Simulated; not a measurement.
The numbers below are computed, except where a source is named.
All-electron atom: Bh2+ in [Rn] 5f14 6d4 7s1.

Code: a radial shooting solver on a logarithmic mesh with Libxc functionals. Model: scalar-relativistic Kohn-Sham, LB94 model potential, spin-polarised, spherical densities, finite nucleus; open shells are filled with parallel spins first (spin-orbit coupling, left out, can overturn this in heavy ions); Fermi nuclear charge, rms radius 5.97 fm (estimated from 0.836 A^(1/3) + 0.57 fm).

Energy parts (hartree):
| part | energy |
|---|---|
| kinetic | 53038.7549 |
| electron-nucleus | -108852.3356 |
| Hartree | 14957.7926 |
(The LB94 potential has no energy functional, so no total or exchange-correlation energy is given.)

Orbitals (lengths in bohr, moments of r in powers of bohr; r(max) is where P^2 peaks; r(90%) holds 90 % of the orbital's charge):
\begin{tabular}{lrrrrr}
orbital & occ. & eigenvalue (hartree) & <1/r> & r(90%) & r(max) \\ \hline
1s up & 1 & -6261.981 & 167.1 & 0.0202 & 0.005931 \\
1s down & 1 & -6261.980 & 167.1 & 0.0202 & 0.005931 \\
2s up & 1 & -1248.325 & 39.47 & 0.0706 & 0.03743 \\
2s down & 1 & -1248.323 & 39.47 & 0.0706 & 0.03743 \\
2p up & 3 & -967.7042 & 29.51 & 0.0724 & 0.03386 \\
2p down & 3 & -967.7026 & 29.51 & 0.0724 & 0.03386 \\
3s up & 1 & -330.9434 & 14.22 & 0.171 & 0.1076 \\
3s down & 1 & -330.9407 & 14.22 & 0.171 & 0.1076 \\
3p up & 3 & -255.5654 & 11.52 & 0.186 & 0.1146 \\
3p down & 3 & -255.5632 & 11.52 & 0.186 & 0.1146 \\
3d up & 5 & -205.1504 & 10.45 & 0.177 & 0.09460 \\
3d down & 5 & -205.1469 & 10.45 & 0.177 & 0.09460 \\
4s up & 1 & -92.60418 & 6.224 & 0.356 & 0.2385 \\
4s down & 1 & -92.59983 & 6.223 & 0.356 & 0.2385 \\
4p up & 3 & -68.23499 & 5.187 & 0.397 & 0.2633 \\
4p down & 3 & -68.23182 & 5.186 & 0.397 & 0.2633 \\
4d up & 5 & -49.04824 & 4.663 & 0.418 & 0.2659 \\
4d down & 5 & -49.04527 & 4.663 & 0.418 & 0.2659 \\
4f up & 7 & -30.54006 & 4.321 & 0.413 & 0.2250 \\
4f down & 7 & -30.53730 & 4.321 & 0.413 & 0.2250 \\
5s up & 1 & -23.40240 & 2.946 & 0.697 & 0.4773 \\
5s down & 1 & -23.39532 & 2.946 & 0.697 & 0.4772 \\
5p up & 3 & -15.35155 & 2.437 & 0.807 & 0.5423 \\
5p down & 3 & -15.34367 & 2.437 & 0.807 & 0.5423 \\
5d up & 5 & -8.55083 & 2.064 & 0.937 & 0.6002 \\
5d down & 5 & -8.54649 & 2.062 & 0.938 & 0.6003 \\
5f up & 7 & -2.32282 & 1.583 & 1.27 & 0.6859 \\
5f down & 7 & -2.32900 & 1.578 & 1.27 & 0.6869 \\
6s up & 1 & -4.59196 & 1.296 & 1.48 & 0.9691 \\
6s down & 1 & -4.61427 & 1.294 & 1.48 & 0.9702 \\
6p up & 3 & -2.56572 & 0.9933 & 1.89 & 1.182 \\
6p down & 3 & -2.59274 & 0.9932 & 1.88 & 1.183 \\
6d up & 4 & -1.04498 & 0.6566 & 2.90 & 1.606 \\
6d down & 0 & -1.06512 & 0.6623 & 2.86 & 1.600 \\
7s up & 1 & -1.08382 & 0.5028 & 3.57 & 2.269 \\
7s down & 0 & -1.09353 & 0.5063 & 3.55 & 2.258 \\
\end{tabular}

The highest occupied level is 6d up at -28.435 eV. The configuration is held as typed, so some empty levels lie below it. Spin moment in Bohr magnetons: 5.

The run behind this took 2.7 s of wall time on one thread (processor not recorded).
